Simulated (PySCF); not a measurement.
formyl cation (CHO), SMILES C#[O+], charge +1. Heavy atoms are numbered as in [CH:1]#[O+:2]. Hydrogens are named by the atom that carries them.

Coordinates come from a r2SCAN-D4/def2-TZVPD optimisation.

These are r2SCAN/def2-TZVPD (PySCF) values and carry that method's errors.

ESP charges are fitted to the potential on shells at 1.4 to 2.0 van der Waals radii. Atomic charges (e), one atom of each kind:

```
atom     meta-Löwdin  ESP fit   IAO
-------  -----------  -------  ----
C1 (CH)         0.58     0.51  0.57
O2              0.11     0.13  0.08
H on C1         0.31     0.36  0.35
```
